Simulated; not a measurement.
Method: frozen-core CCSD(T)/cc-pVTZ // B3LYP-D3(BJ)/def2-TZVP.

Input:
```yaml
crystal:
  periodic: [false, false, false]
  atoms:
    - { symbol: N, position_ang: [-1.64462, -0.361101, -0.195201] }
    - { symbol: C, position_ang: [-0.45774, -0.146506, 0.408714] }
    - { symbol: C, position_ang: [0.720809, 0.185526, -0.192172] }
    - { symbol: Si, position_ang: [2.19269, 0.420289, 0.877769] }
    - { symbol: H, position_ang: [-2.463827, -0.602372, 0.331536] }
    - { symbol: H, position_ang: [-1.733982, -0.282766, -1.193666] }
    - { symbol: H, position_ang: [-0.49104, -0.261374, 1.489545] }
    - { symbol: H, position_ang: [0.71147, 0.290713, -1.275794] }
    - { symbol: H, position_ang: [3.16624, 0.757591, -0.250732] }
basis:
  gaussian: { orbitals: cc-pVTZ }
correlation:
  method: ccsd_t
```

Output:

```
WARN dft: RAYON_NUM_THREADS=2 ignored (pool sized by the plan → 2); use --threads N
Functional definition: HF
1118 factors; integrals over basis functions are off by at most 1.3e-3 eV
mean field evaluation 1: about -11480.4998 eV, gradient 3.4e1 eV
mean field evaluation 2: about -11480.7285 eV, gradient 3.4e1 eV
mean field evaluation 4: about -11483.7324 eV, gradient 3.7e0 eV
mean field evaluation 8: about -11483.7903 eV, gradient 2.5e-1 eV
mean field evaluation 16: about -11480.4983 eV, gradient 3.4e1 eV
mean field evaluation 32: about -11465.3285 eV, gradient 1.3e1 eV
mean field -11483.79079746 eV, -422.0215278138 hartree, gradient 2.5e-6 eV, S^2 0.000000; 1 other end points of the search recorded, 0 dependent functions left out; unrestricted orbitals would lower it
8 core orbitals not correlated
reference -11483.79079746 eV, -422.0215278138 hartree; 11, 11 occupied and 175, 175 virtual orbitals, 1118 factors
second order -17.33606704 eV of doubles, -0.00000000 eV of singles
cycle   1  -17.72683813 eV  change   -3.9e-1 eV  update   1.0e-1
cycle   2  -18.22066715 eV  change   -4.9e-1 eV  update   3.4e-2
cycle   3  -18.33392508 eV  change   -1.1e-1 eV  update   1.8e-2
cycle   4  -18.32304493 eV  change    1.1e-2 eV  update   5.2e-3
cycle   5  -18.32063775 eV  change    2.4e-3 eV  update   2.6e-3
cycle   6  -18.32139644 eV  change   -7.6e-4 eV  update   8.0e-4
cycle   7  -18.32106148 eV  change    3.3e-4 eV  update   2.7e-4
cycle   8  -18.32103247 eV  change    2.9e-5 eV  update   8.4e-5
cycle   9  -18.32107498 eV  change   -4.3e-5 eV  update   2.9e-5
cycle  10  -18.32107962 eV  change   -4.6e-6 eV  update   1.0e-5
perturbative correction -0.84861505 eV, -0.0311860277 hartree
Total energy: -11502.96049212 eV, -422.7260010989 hartree
```

Cost: very roughly 2.8 core-minutes.
